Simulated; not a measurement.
Values are calculated unless marked as measured or tabulated.
Q: The mean radii <r> (bohr) of the occupied orbitals of an atom or ion are listed with their occupations. Level of theory: Dirac Kohn-Sham, exchange-only LDA, spin-unpolarised, spherical densities, point nucleus (a radial shooting solver on a logarithmic mesh with Libxc functionals).

| orbital | occ. | <r> |
|---|---|---|
| 1s1/2 | 2 | 0.01178 |
| 2s1/2 | 2 | 0.04855 |
| 2p1/2 | 2 | 0.03876 |
| 2p3/2 | 4 | 0.05032 |
| 3s1/2 | 2 | 0.1272 |
| 3p1/2 | 2 | 0.1188 |
| 3p3/2 | 4 | 0.1395 |
| 3d3/2 | 4 | 0.1196 |
| 3d5/2 | 6 | 0.1255 |
| 4s1/2 | 2 | 0.2743 |
| 4p1/2 | 2 | 0.2713 |
| 4p3/2 | 4 | 0.3106 |
| 4d3/2 | 4 | 0.3039 |
| 4d5/2 | 6 | 0.3150 |
| 4f5/2 | 6 | 0.2971 |
| 4f7/2 | 8 | 0.3025 |
| 5s1/2 | 2 | 0.5553 |
| 5p1/2 | 2 | 0.5714 |
| 5p3/2 | 4 | 0.6535 |
| 5d3/2 | 4 | 0.7113 |
| 5d5/2 | 6 | 0.7388 |
| 6s1/2 | 2 | 1.202 |
| 6p1/2 | 2 | 1.320 |
| 6p3/2 | 4 | 1.554 |
| 5f5/2 | 4.71429 | 0.9901 |
| 5f7/2 | 6.28571 | 1.017 |

Name the element and its charge. Open shells, if any, are shared by 2j + 1.

A: Z = 101, mendelevium, charge +4: Md4+ in [Rn] 5f11. The 1s radius gives Z: for a bare nucleus <r> = (2 gamma + 1)/(2Z) with gamma = sqrt(1 - (Z/c)^2), 0.01164 bohr for Z = 101, and screening makes it slightly larger (0.01178 here). The occupations add up to 97, and the charge is Z minus that.

Cost: the run behind this took 0.23 s on one thread of Arm Neoverse V2. The host was shared with other jobs.
